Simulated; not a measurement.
# A correction line for r2SCAN-D4/def2-TZVPP: atomisation energy

The atomisation energy (no zero-point term) in kJ/mol of 8 Si-containing radicals: x at r2SCAN-D4/def2-TZVPP, y at CCSD(T)/CBS estimate. Shapes, held fixed at every level: PBE0-D4/def2-TZVP. Flexible molecules stand in one conformer, not always the lowest. Programs: an electronic-structure code.

```
                       molecule  x (kJ/mol)  y (kJ/mol)
                 SiH(NH2)(SiH3)        2667        2664
                  Si(OH)2(SiH3)        3022        3021
                  SiH(CH3)(OH)O        3322        3304
     C2H5OSi (SMILES C=C[SiH]O)        3437        3414
 C2H6NSi (SMILES C=C[SiH2][NH])        3573        3557
CH7OSi2 (SMILES O[SiH2]C[SiH2])        3703        3698
                 SiH(CH2)(CH3)F        3730           ?
                  Si(CH3)(NH2)2        3866        3868
```

Question: Fit y = c + s·x to the known rows and predict y for SiH(CH2)(CH3)F.

Answer: 
1. Means of the 7 rows: x = 3370.00, y = 3360.9.
2. Σ(Δx)² = 1020220, Σ(Δx·Δy) = 1018079, so the slope is 1018079/1020220 = 0.9979.
3. Intercept: 3360.9 − (0.9979) × 3370.00 = -2.0. The largest residual of the fit is 14.
4. SiH(CH2)(CH3)F: -2.0 + 0.9979 × 3730 = 3720 kJ/mol.

CCSD(T)/CBS estimate gives 3710 kJ/mol, so the prediction is off by +10 kJ/mol, within the largest residual. Uncorrected, r2SCAN-D4/def2-TZVPP misses SiH(CH2)(CH3)F by +20 kJ/mol, and the other rows by 10 on average. The line removes about 50 % of this miss. Left out in turn, the other rows are missed by 12 kJ/mol on average, worse than no correction. Spin contamination: C2H5OSi (⟨S²⟩ up to 0.87). Open shells run unrestricted. The CBS estimate extrapolates MP2 from def2-TZVPP and def2-QZVPP and adds CCSD(T) − MP2 in the triple-zeta set, cores frozen.

Wall-clock times with 9 to 11 atoms in the input: r2SCAN-D4/def2-TZVPP single point (8 runs), 5.5 to 10 s each; MP2/def2-QZVPP single point (8 runs), 15 to 66 s each; CCSD(T)/def2-TZVPP single point (8 runs), 2.7 to 20 min each. They ran on 2 to 4 threads of various AMD EPYC and Arm Neoverse processors (where recorded). Launch command of the longest: `dft run in.yaml --threads 4 --pin off --events-out ev --progress --plain --max-ram 10444MiB`. This isn't a like-for-like benchmark. Some hosts were shared with other jobs. The program was a development build.
